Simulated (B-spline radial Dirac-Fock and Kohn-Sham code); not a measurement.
# X-ray emission lines of Fm⁷⁸⁺

System: fermium as Fm⁷⁸⁺, 1s2 2s2 2p6 3s2 3p6 3d4.

The run's input, task.json:

```json
{"items": [{
  "Z": 100,
  "q": 78,
  "cfg": [[1, 0, 2], [2, 0, 2], [2, 1, 6], [3, 0, 2], [3, 1, 6], [3, 2, 4]],
  "A": 257,
  "rrms": 5.8852,
  "do": ["binding"]
}]}
```

Command: `python xray_run.py task.json out`

Method: ΔSCF Dirac-Fock with Breit, self-energy and vacuum polarisation, finite nucleus, configuration average. Computed with a radial B-spline solver. A line energy is the difference of two single-hole energies; the list is a selection of electric-dipole transitions between resolved j subshells. Correlation energy is missing from these numbers.

```
       line  energy (keV)  wavelength (Å)
 Kβ1 (K-M3)       137.467        0.090192
 Kβ3 (K-M2)       135.944        0.091203
 Kα1 (K-L3)       121.271         0.10224
 Kα2 (K-L2)       115.426         0.10741
Lβ3 (L1-M3)        22.929         0.54073
Lβ4 (L1-M2)        21.406         0.57920
 Lη (L2-M1)        20.145         0.61545
 Lℓ (L3-M1)        14.300         0.86702
```
